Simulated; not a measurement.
Results at the PBE0-D4/def2-TZVP geometry: LUMO energy (PBE/def2-TZVPP) -2.03 eV; size of the dipole moment (PBE/def2-TZVPP) 2.00 D; HOMO–LUMO gap (ωB97M-V/def2-TZVPP) 10.60 eV.

Each molecule was computed in one conformer, which needn't be the lowest.

Question: Which molecule gave them?
A. `C/C([SiH3])=N\[SiH3]`
B. `C=C[SiH2]S`
C. `CC1[SiH2]N1[SiH3]`
D. `C=N[SiH](C)[SiH3]`

Answer: D. The others give `C/C([SiH3])=N\[SiH3]`: -2.23, 1.80, 9.82; `C=C[SiH2]S`: -1.78, 1.68, 10.84; `CC1[SiH2]N1[SiH3]`: -1.14, 1.18, 10.70.

Wall-clock time of a run on species here: PBE0-D4/def2-TZVP vibrational analysis, 3.6 min. It ran on 2 threads of Arm Neoverse V1. Shared host; development build.
